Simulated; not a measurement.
Problem. The mean radii <r> (bohr) of the occupied orbitals of an atom or ion are listed with their occupations. Method: scalar-relativistic Kohn-Sham, LDA (Slater exchange, VWN5 correlation), spin-polarised, spherical densities, finite nucleus; Fermi nuclear charge, rms radius of each element as measured or else 0.836 A^(1/3) + 0.57 fm; computed with a radial shooting solver on a logarithmic mesh with Libxc functionals.

orbital  occ.      <r>
1s          2  0.01367
2s          2  0.05734
2p          6  0.05338
3s          2   0.1477
3p          6   0.1518
3d         10   0.1379
4s          2   0.3174
4p          6   0.3401
4d         10   0.3495
4f         14   0.3383

Name the element and its charge. Open shells, if any, are filled with parallel spins first.

Solution. Z = 92, uranium, charge +32: U32+ in [Kr] 4d10 4f14. The 1s radius gives Z: for a bare nucleus <r> = (2 gamma + 1)/(2Z) with gamma = sqrt(1 - (Z/c)^2), 0.01349 bohr for Z = 92, and screening makes it slightly larger (0.01367 here). The occupations add up to 60, and the charge is Z minus that.

Cost: the run behind this took 0.22 s of wall time on one thread (processor not recorded).
